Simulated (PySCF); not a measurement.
# Simulated absorption spectrum

Compound: C8H11N.
InChI=1S/C8H11N/c1-9-7-8-5-3-2-4-6-8/h2-6,9H,7H2,1H3

Method used: TDDFT B3LYP/def2-SVPD, vertical, gas phase, core orbitals frozen in the response (PySCF). The structure is a single PBE0-D3(BJ)/def2-SVP conformer in the gas phase; no vibrational or solvent corrections. Torsions of this conformer, `[CH3:1][NH:2][CH2:3][c:4]1[cH:5][cH:6][cH:7][cH:8][cH:9]1`: C1–N2–C3–C4 -177°, N2–C3–C4–C5 33°.

Computed states:

```csv
state,E (eV),f
S1,5.07,0.0017
S2,5.11,0.0065
S3,5.39,0.0006
S4,5.79,0.010
S5,5.97,0.016
S6,6.38,0.0081
S7,6.57,0.012
S8,6.59,0.069
S9,6.69,0.087
S10,6.79,0.132
```

Broadening: Gaussians 0.4 eV wide at half height, area fixed by f = 4.319×10⁻⁹ ∫ε dν̃. The width is an assumption, not a result. The curve ends short of the highest state used, and states not computed would add to its high-energy end.

(1) Give the broadened spectrum and its maxima.

(2) Coming from long wavelengths, where does ε first pass 100 L mol⁻¹ cm⁻¹?

(3) On this curve, what absorbance would a 10⁻³ mol/L sample give at 254 nm over a 1 cm path?

Results:

(1) 
(E (eV), ε (L mol⁻¹ cm⁻¹)): (4.47, 1), (4.55, 3), (4.62, 10), (4.70, 35), (4.77, 84), (4.84, 172), (4.92, 316), (4.99, 450), (5.07, 551), (5.14, 553), (5.22, 461), (5.29, 344), (5.37, 235), (5.44, 206), (5.52, 280), (5.59, 453), (5.66, 718), (5.74, 1079), (5.81, 1363), (5.89, 1539), (5.96, 1512), (6.04, 1319), (6.11, 1148), (6.19, 1225)

Maxima: 243 nm (5.11 eV), ε about 560, made up of S1 (20%) and S2 (78%); 210 nm (5.91 eV), ε about 1500, made up of S4 (34%) and S5 (65%) (ε in L mol⁻¹ cm⁻¹; maxima over ε = 5, shares over 10%). At its high-energy end, 6.19 eV, the curve is still rising (ε about 1200, from S5, S6 and S8).

(2) At about 259 nm (4.79 eV), 0.29 eV below S1.

(3) 254 nm is 4.881 eV, where ε is about 240 L mol⁻¹ cm⁻¹, so A = ε c l ≈ 0.24 (Beer–Lambert, with the gas-phase spectrum and the assumed width).

All these states lie below the vertical ionisation energy of 8.69 eV (ΔSCF).

On one thread of an x86-64 server, shared host, this took 5.6 min wall.
